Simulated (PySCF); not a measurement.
This script is equivalent to a calculation on Po²⁺ (polonium, charge +2).

```python
from pyscf import gto, scf, dft, mp, cc
import basis_set_exchange as bse
mol = gto.M(atom="Po 0 0 0", charge=2, spin=2, symmetry="D2h",
            basis=gto.basis.parse(bse.get_basis("aug-cc-pVTZ-DK3", elements=["Po"], fmt="nwchem")),
            nucmod="G")
mf = dft.UKS(mol, xc="B3LYP").sfx2c1e()
mf.irrep_nelec = {'Ag': (12, 12), 'B1g': (3, 3), 'B2g': (3, 3), 'B3g': (3, 3), 'Au': (1, 1), 'B1u': (7, 6), 'B2u': (7, 6), 'B3u': (6, 6)}
mf.kernel()
```

Task: What total energy does it give?

Result: -22194.95 hartree (calculated).

Task: Which occupied shell lies highest, and where?

Result: 6p α, at -22.726 eV.

Task: What is ⟨S²⟩, and what would a pure spin state give?

Result: 2.001, against 2.00.

Spin-orbit coupling is strong in this species (close to jj coupling), so the high-spin LS determinant is a model state, not a physical level.
